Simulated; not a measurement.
Reactions of `CO[SiH](N)N`.

Computed with an electronic-structure code on PBE0-D4/def2-TZVP structures; ΔE is electronic, products minus reactants. CBS: MP2 limit from def2 TZ/QZ plus the TZ coupled-cluster correction, frozen cores. This one scheme is used for every species. Functionals use def2-TZVPP. Each species was taken in one conformer, which may not be the lowest.

| reaction | CCSD(T)/CBS(def2) (kJ/mol) |
| --- | --- |
| `CO[SiH](N)N` + NH₃ → `N[SiH](N)N` + CH₃OH | 50 |
| `CO[SiH](N)N` + H₂S → `N[SiH](N)S` + CH₃OH | 46 |
| `CO[SiH](N)N` + `CSCO` → `COCSC` + `N[SiH](N)O` | -16 |
| `CO[SiH](N)N` + CH₃NH₂ → `NC[SiH](N)N` + CH₃OH | 130 |
| `CO[SiH](N)N` + `OB(O)O[SiH3]` → `COB(O)O[SiH3]` + `N[SiH](N)O` | ? |
| `CO[SiH](N)N` + `[SiH3]OBCl` → `N[SiH](N)O[SiH3]` + `COBCl` | ? |

Question: Fill in the missing values. (An estimate is asked.)

Answer: The calculation gave: `CO[SiH](N)N` + `OB(O)O[SiH3]` → `COB(O)O[SiH3]` + `N[SiH](N)O`: +10.0 kJ/mol; `CO[SiH](N)N` + `[SiH3]OBCl` → `N[SiH](N)O[SiH3]` + `COBCl`: -22.5 kJ/mol.

Largest T1 diagnostic: 0.012, for `COBCl`.

Wall times of runs on species here: PBE0-D4/def2-TZVP vibrational analysis (13 runs), 2.9 s to 3.5 min each. They ran on 2 to 4 threads of various AMD EPYC and Arm Neoverse processors (where recorded). Some shared hosts; development build.
